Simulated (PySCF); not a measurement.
## Polarisability and C₆ of Po (polonium, neutral)

[Xe] 4f14 5d10 6s2 6p3 6d1, high-spin 5D determinant (an excited configuration). All numbers are calculated (PySCF 2.14, scalar relativity through the core potential, in aug-cc-pVQZ-PP with one added diffuse shell each of s, p, d, f, g type with ECP60MDF (8s8p6d4f3g, 117 functions)). Coupled (time-dependent) response in atomic units; α is the mean over directions.

| method | mean α (bohr³) | α xx, yy, zz | C₆ (like pair) | S(−4) |
| --- | --- | --- | --- | --- |
| PBE | 8270 | 12310, 12310, 183.4 | 69780 | 5191000000 |

S(−4) is the Cauchy moment in α(ω) = α(0) + S(−4) ω² + …

Spin-orbit coupling is absent.

α(iu) at PBE:

| u (hartree) | α(iu) (bohr³) |
| --- | --- |
| 0 | 8270 |
| 0.0500 | 155.3 |
| 0.100 | 98.20 |
| 0.200 | 49.02 |
| 0.300 | 31.41 |
| 0.500 | 17.35 |
| 0.750 | 10.42 |
| 1.00 | 7.138 |
| 1.50 | 4.144 |
| 2.00 | 2.791 |
| 3.00 | 1.551 |
| 5.00 | 0.6807 |

A single London oscillator, α(iu) = α/(1 + u²/ω²), gives C₆ = (3/4) ω α². Matching the computed C₆ needs ω = 4 × 69780 / (3 × 8270²) = 0.00136 hartree.

The components differ because the open shell of this determinant is not spherical; for a pure term their mean is the scalar polarisability.

Energies and moments cover only the electrons outside the core potential. Spin-orbit coupling is strong in this species (close to jj coupling), so the high-spin LS determinant is a model state, not a physical level. The outer electron is Rydberg-like, and this basis confines it to a smaller radius and binds it less than a complete one would.
